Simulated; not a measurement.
The numbers below are computed, except where a source is named.
The thorium ion Th4+, configuration [Hg] 6p5.5 6d0.5 (fractional occupations, a model configuration).

Code: a radial shooting solver on a logarithmic mesh with Libxc functionals. Model: scalar-relativistic Kohn-Sham, r2SCAN, spin-polarised, spherical densities, finite nucleus; open shells are filled with parallel spins first (spin-orbit coupling, left out, can overturn this in heavy ions); meta-GGA in the generalised Kohn-Sham scheme; Fermi nuclear charge, rms radius 5.7848 fm.

Energy parts (hartree):
| part | energy |
|---|---|
| total | -26433.8189 |
| kinetic | 30780.7397 |
| electron-nucleus | -66522.8200 |
| Hartree | 9761.0283 |
| exchange-correlation | -452.7669 |

Orbitals (lengths in bohr, moments of r in powers of bohr; <r^-3> diverges for s and p1/2; r(90%) holds 90 % of the orbital's charge):
orbital,occ.,eigenvalue (hartree),<r^-3>,<r^4>,r(90%),<1/r>
1s up,1,-4045.057,-,2.204e-07,0.0261,117.9
1s down,1,-4045.056,-,2.204e-07,0.0261,117.9
2s up,1,-752.4797,-,0.00003049,0.0924,27.80
2s down,1,-752.4788,-,0.00003049,0.0924,27.80
2p up,3,-630.2124,43300,0.00002718,0.0897,23.49
2p down,3,-630.2111,43300,0.00002718,0.0897,23.49
3s up,1,-190.0909,-,0.001075,0.224,10.28
3s down,1,-190.0904,-,0.001075,0.224,10.28
3p up,3,-155.8208,10440,0.001264,0.234,9.053
3p down,3,-155.8201,10440,0.001264,0.234,9.053
3d up,5,-124.9215,1179,0.0009765,0.220,8.411
3d down,5,-124.9205,1179,0.0009765,0.220,8.411
4s up,1,-49.06412,-,0.02202,0.474,4.468
4s down,1,-49.06264,-,0.02202,0.474,4.468
4p up,3,-37.81549,2707,0.03025,0.514,3.958
4p down,3,-37.81412,2707,0.03025,0.514,3.958
4d up,5,-26.06238,277.7,0.03856,0.548,3.571
4d down,5,-26.06074,277.7,0.03855,0.548,3.571
4f up,7,-13.50046,61.06,0.04693,0.576,3.219
4f down,7,-13.49861,61.07,0.04692,0.576,3.220
5s up,1,-11.83433,-,0.4180,0.987,1.986
5s down,1,-11.82959,-,0.4184,0.987,1.986
5p up,3,-8.40921,614.4,0.6836,1.12,1.722
5p down,3,-8.40568,613.9,0.6837,1.12,1.722
5d up,5,-4.66648,51.09,1.449,1.35,1.423
5d down,5,-4.66240,51.12,1.441,1.35,1.423
6s up,1,-2.95917,-,9.426,2.15,0.8614
6s down,1,-2.93646,-,9.310,2.15,0.8660
6p up,3,-2.08768,111.6,18.70,2.56,0.7137
6p down,2.5,-2.05480,113.6,18.40,2.55,0.7181
6d up,0.5,-1.17478,7.412,60.82,3.45,0.5330
6d down,0,-1.12580,7.651,59.79,3.43,0.5392

The highest occupied level is 6d up at -31.967 eV. The electron density at the nucleus is 5.726e+06 e/bohr^3 (large components only).

The run behind this took 0.37 s on one thread (processor not recorded).
